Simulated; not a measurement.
S+, configuration [Ne] 3s2 3p3. Calculated with a radial shooting solver on a logarithmic mesh with Libxc functionals: scalar-relativistic Kohn-Sham, PBE, spin-unpolarised, spherical densities, finite nucleus; Fermi nuclear charge, rms radius 3.2611 fm.

X-ray form factor f0, the Fourier transform of the density (f0(0) = 15):

sin(theta)/lambda (1/angstrom),f0 (electrons)
0.05,14.627
0.1,13.644
0.15,12.362
0.2,11.082
0.25,9.978
0.3,9.098
0.4,7.871
0.5,7.003
0.6,6.232
0.8,4.775
1,3.565
1.25,2.535
1.5,1.939
2,1.412

The calculation behind this took 0.05 s (wall time) on one thread (processor not recorded).
